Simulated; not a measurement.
Reaction (formal exchange of groups at the Se–Ge bond): `[Cl][GeH2][SeH]` + `CC#N` → `N#CC[SeH]` + `[Cl][GeH3]`

Program: an electronic-structure code. Geometries: PBE0-D4/def2-TZVP. ΔE: electronic, gas phase. CBS: MP2 limit from def2 TZ/QZ plus the TZ coupled-cluster correction, frozen cores. This one scheme is used for every species. For Ge, Se outer-core shells are correlated without core-valence functions, which leaves a few kJ/mol of doubt a bond. Scalar relativity is left out up to krypton. One conformer a species, not always the lowest.

```json
{"species": "`[Cl][GeH2][SeH]`", "CCSD(T)/CBS(def2) energy (Eh)": "-4938.45588"}
{"species": "`CC#N`", "CCSD(T)/CBS(def2) energy (Eh)": "-132.59492"}
{"species": "`N#CC[SeH]`", "CCSD(T)/CBS(def2) energy (Eh)": "-2533.28529"}
{"species": "`[Cl][GeH3]`", "CCSD(T)/CBS(def2) energy (Eh)": "-2537.71925"}
```

**Question.** Work out ΔE.

**Answer.** ΔE = (-2533.28529) + (-2537.71925) − (-4938.45588) − (-132.59492) = 0.04626 Eh = +29.0 kcal/mol.

Largest T1 diagnostic among the species: 0.012.

From BLYP to BHLYP (50 % exact exchange), in def2-TZVPP and without D4, ΔE moves by +1.6 kcal/mol. Leaving LDA and LC-ωPBE aside and taking each functional with its dispersion term where it has one, the values, not all of them listed here, spread over 2.6 kcal/mol, from revPBE-D4 to r2SCAN0-D4.

Wall times of runs on species here (5 to 7 atoms): revPBE-D4/def2-TZVPP single point (4 runs), 0.4 to 2 s each; PBE0-D4/def2-TZVP vibrational analysis (4 runs), 12 s to 2.8 min each. They ran on 2 to 4 threads of Arm Neoverse V2 or Intel Xeon Platinum 8488C (where recorded). Some hosts were shared with other jobs. The program was a development build.
